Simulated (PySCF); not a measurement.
From computed data to an observable: oscillator strength and radiative lifetime

Ga(H)2(Cl)(SH2) (ClGaH₄S), SMILES S.[Cl][GaH2] (of its parts, which are bonded in the computed structure), neutral, multiplicity 1.

Geometry: PBE-D3(BJ)/def2-SVP.

PySCF with TDDFT-CAM-B3LYP/def2-SVPD puts the first singlet state with f over 0.02 at 6.86 eV (vertical), with the transition dipole (0.072, -0.427, -0.042) in atomic units.

Q: Find the oscillator strength, the wavelength and the radiative lifetime that this transition would have in vacuum if emission retraced absorption.

A: 
|μ|² = 0.1893 au, so |μ| = 1.11 D. ΔE = 6.86/27.211 = 0.2521 hartree. f = (2/3) ΔE |μ|² = 0.032 (the program prints 0.032).
λ = 1239.84/6.86 = 181 nm; ν = 55330 cm⁻¹.
Einstein's coefficient A = 0.6670 ν² f s⁻¹ (ν in cm⁻¹) = 6.5e7 s⁻¹, so τ = 1/A = 15 ns. This state is S3; the lower singlets have f = 0.001, 0.009. The figure is the radiative limit of this one transition; relaxation, internal conversion, crossing to triplets and a medium change what is measured.
